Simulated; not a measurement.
Values are calculated unless marked as measured or tabulated.
Al XIII, 1 electrons, occupied as 1s1 (the NIST ground configuration). Level of theory: scalar-relativistic Kohn-Sham, Wu-Cohen GGA, spin-unpolarised, spherical densities, finite nucleus; Fermi nuclear charge, rms radius 3.061 fm; without spin polarisation the odd electron is poorly described (a radial shooting solver on a logarithmic mesh with Libxc functionals).

Normalised radial functions P(r) = r R(r), r in bohr:

r	2p
0.009822	0.0109
0.0119	0.0157
0.01431	0.0222
0.0172	0.0315
0.02083	0.0450
0.02504	0.0631
0.03035	0.0894
0.03648	0.1240
0.0442	0.1729
0.05312	0.2355
0.06386	0.3173
0.07737	0.4266
0.093	0.5571
0.1127	0.7206
0.1355	0.8999
0.1641	1.1004
0.1973	1.2882
0.2371	1.4470
0.2873	1.5487
0.3454	1.5529
0.4185	1.4396
0.503	1.2235
0.6095	0.9223
0.7326	0.6180
0.8806	0.3555
1.067	0.1641
1.283	0.0624

2p (empty): eigenvalue -513.75 eV, 0 radial nodes, <r> = 0.398 bohr, 90 % of the charge inside 0.638 bohr.

The calculation behind this needed 0.03 s of wall time on one thread (processor not recorded).
